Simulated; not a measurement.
Compare A (`[SiH3]C1O[SiH2]O1`) with its isomer B (`[SiH3]OC1O[SiH2]1`).

Isolated molecules relaxed with PBE0-D4/def2-TZVP; ΔE leaves out vibrations. CBS: MP2 limit from def2 TZ/QZ plus the TZ coupled-cluster correction, frozen cores. Functionals use def2-TZVPP. B3LYP here is the variant with VWN-RPA as its local correlation; programs differ in this. One conformer a species, not always the lowest.

**Question.** Which is lower in electronic energy at CCSD(T)/CBS, and by how much? (An estimate is asked.)

**Answer.** The program gave: A, by 18.0 kcal/mol.

**Question.** Give E(B) − E(A) in kcal/mol with MP2/def2-TZVPP, ωB97M-V, B2PLYP, B3LYP-D4, PBE0-D4, B3LYP, CCSD(T)/def2-TZVPP. (Best estimate.)

**Answer.** The program gave: MP2/def2-TZVPP 18.1, ωB97M-V 17.9, B2PLYP 16.9, B3LYP-D4 16.3, PBE0-D4 16.9, B3LYP 15.9, CCSD(T)/def2-TZVPP 18.2. None reverses the order clearly.

Largest T1 diagnostic: 0.015.

In def2-TZVPP, CCSD(T) changes the Hartree–Fock value by −3.7 kcal/mol (the triples alone add −0.8 kcal/mol) and MP2 changes it by −3.8 kcal/mol. From PBE to PBE0 (25 % exact exchange), in def2-TZVPP and without D4, E(B) − E(A) moves by +2.7 kcal/mol.

Wall times of runs on species here (11 atoms): PBE0-D4/def2-TZVPP single point (2 runs), 2.5 to 3.2 s each; B97M-V/def2-TZVPP single point, 10 s; PBE0-D4/def2-TZVP relaxation (2 runs), 22 to 45 s each; PBE0-D4/def2-TZVP vibrational analysis, 2.7 min. They ran on 4 threads of Arm Neoverse V2. The hosts were shared, so the times are rough. The program was a development build.
